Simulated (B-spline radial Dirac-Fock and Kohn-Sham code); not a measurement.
Level of theory: multi-electron Dirac-Fock with separately optimised hole states, Breit and Lamb-shift corrections added in first order; a radial finite-basis atomic code. Correlation and solid-state effects are left out.

Q: Identify the element and charge state from the binding energies below (tabulated ground configuration; the least bound level is included).

```
level  binding energy (eV)
   1s               6743.8
   2s                978.6
2p1/2                857.6
   3s                261.1
   3p                222.1
```

A: Mn⁸⁺: Z = 25 with 17 electrons, [Ne] 3s2 3p5. The hydrogen-like estimate √(E/Ry) = 22.3 for the K level lies 2.7 below Z; the outermost level, at 222.1 eV, fixes the charge.

Q: Identify the element and charge state from the binding energies below (tabulated ground configuration; the least bound level is included).

```
level  binding energy (eV)
   M1               4597.7
   M3               3651.5
   N2               1068.9
   N6                344.0
   O3                240.3
   O4                158.6
   O5                153.9
```

A: Rn⁸⁺: Z = 86 with 78 electrons, [Xe] 4f14 5d10.

Q: Identify the element and charge state from the binding energies below (tabulated ground configuration; the least bound level is included).

```
level  binding energy (eV)
   1s              52685.8
   2s              11925.5
2p1/2              11546.9
2p3/2              10879.3
```

A: Eu⁵³⁺: Z = 63 with 10 electrons, [He] 2s2 2p6. The hydrogen-like estimate √(E/Ry) = 62.2 for the K level lies 0.8 below Z (screening lowers it, relativity raises it); the outermost level, at 10879.3 eV, fixes the charge.

Q: Identify the element and charge state from the binding energies below (tabulated ground configuration; the least bound level is included).

```
level  binding energy (eV)
    K             136106.6
   L2              26265.1
   M2               7480.3
   M5               5374.3
   N2               2707.9
   N3               2365.5
 O2,3               1227.7
```

A: Cf³⁵⁺: Z = 98 with 63 electrons, [Kr] 4d10 4f14 5s2 5p1. The hydrogen-like estimate √(E/Ry) = 100.0 for the K level lies 2.0 above Z (screening lowers it, relativity raises it); the outermost level, at 1227.7 eV, fixes the charge.

Values without a named source are computed, but for edge energies of neutral atoms, which are taken from tables.
